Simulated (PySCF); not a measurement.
PySCF was given this input:
```python
from pyscf import gto, scf, dft

mol = gto.M(
    atom='''
C     1.136327   -0.224599   -0.249004
N     0.010674    0.383159   -0.097888
C    -1.143086   -0.018036    0.310992
H     1.225606   -1.300135   -0.368214
H     2.025505    0.375422   -0.338318
H    -1.998418    0.596918    0.089907
H    -1.286853   -0.898503    0.929916
''',
    basis='6-31g**',
    charge=0,
    spin=1,
    verbose=3,
)

mf = dft.UKS(mol)
mf.xc = 'scan'
mf.kernel()
mf.analyze()
```

Question: What does this run give for the number of basis functions, total energy?

Answer: 
```json
{
 "number_of_basis_functions": "62",
 "total_energy": "-133.2276 Eh"
}
```

These values belong to the state on which the SCF converged, which isn't shown to be the lowest.

Question: Roughly what does it cost on one core?

Answer: very roughly 12 core-seconds.
